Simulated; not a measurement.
Species: Hf+. Configuration: [Xe] 4f14 5d1 6s2.

Method: Dirac Kohn-Sham, SOGGA, spin-unpolarised, spherical densities, point nucleus; open shells are shared between the two j in proportion to 2j + 1; computed with a radial shooting solver on a logarithmic mesh with Libxc functionals.

Energy parts (hartree):
| part | energy |
|---|---|
| total | -15092.3198 |
| kinetic | 16885.1343 |
| electron-nucleus | -37572.4469 |
| Hartree | 5899.2355 |
| exchange-correlation | -304.2427 |

Orbitals (lengths in bohr, moments of r in powers of bohr; r(max) is where P^2 peaks):
| orbital | occ. | eigenvalue (hartree) | r(max) | <r^2> | <r^4> | small-component weight |
|---|---|---|---|---|---|---|
| 1s1/2 | 2 | -2395.525 | 0.01190 | 0.0004952 | 6.626e-07 | 7.33e-02 |
| 2s1/2 | 2 | -409.7027 | 0.06826 | 0.007585 | 0.0001003 | 1.65e-02 |
| 2p1/2 | 2 | -391.3193 | 0.05092 | 0.005434 | 0.00006072 | 1.66e-02 |
| 2p3/2 | 4 | -347.5411 | 0.05755 | 0.006640 | 0.00008647 | 1.51e-02 |
| 3s1/2 | 2 | -93.59791 | 0.1924 | 0.04970 | 0.003736 | 5.41e-03 |
| 3p1/2 | 2 | -85.45006 | 0.1804 | 0.04573 | 0.003315 | 5.35e-03 |
| 3p3/2 | 4 | -76.06909 | 0.1941 | 0.05240 | 0.004309 | 4.91e-03 |
| 3d3/2 | 4 | -62.27731 | 0.1524 | 0.04081 | 0.002957 | 4.80e-03 |
| 3d5/2 | 6 | -60.23092 | 0.1562 | 0.04265 | 0.003204 | 4.68e-03 |
| 4s1/2 | 2 | -19.11658 | 0.4379 | 0.2478 | 0.08943 | 1.77e-03 |
| 4p1/2 | 2 | -15.78004 | 0.4383 | 0.2568 | 0.09875 | 1.68e-03 |
| 4p3/2 | 4 | -13.63089 | 0.4674 | 0.2935 | 0.1290 | 1.51e-03 |
| 4d3/2 | 4 | -8.14819 | 0.4660 | 0.3246 | 0.1716 | 1.32e-03 |
| 4d5/2 | 6 | -7.75470 | 0.4753 | 0.3388 | 0.1871 | 1.27e-03 |
| 4f5/2 | 6 | -0.99232 | 0.4518 | 0.5782 | 0.8918 | 8.45e-04 |
| 4f7/2 | 8 | -0.92816 | 0.4571 | 0.6022 | 0.9823 | 8.24e-04 |
| 5s1/2 | 2 | -2.79708 | 1.016 | 1.445 | 3.099 | 3.73e-04 |
| 5p1/2 | 2 | -1.84893 | 1.098 | 1.802 | 5.041 | 3.00e-04 |
| 5p3/2 | 4 | -1.55904 | 1.184 | 2.122 | 7.036 | 2.57e-04 |
| 5d3/2 | 0.4 | -0.40271 | 1.601 | 5.400 | 55.54 | 1.07e-04 |
| 5d5/2 | 0.6 | -0.38182 | 1.651 | 5.779 | 63.59 | 9.98e-05 |
| 6s1/2 | 2 | -0.43297 | 2.739 | 10.88 | 177.7 | 5.14e-05 |

The highest occupied level is 5d5/2 at -10.390 eV. The density falls to 0.001 e/bohr^3 at r = 4.57 bohr. Summed over all electrons, <r^2> = 57.04 bohr^2, which gives a Langevin (diamagnetic) susceptibility term of -45.2 x 10^-6 cm^3/mol.

The run behind this took 0.3 s of wall time on one thread (processor not recorded).
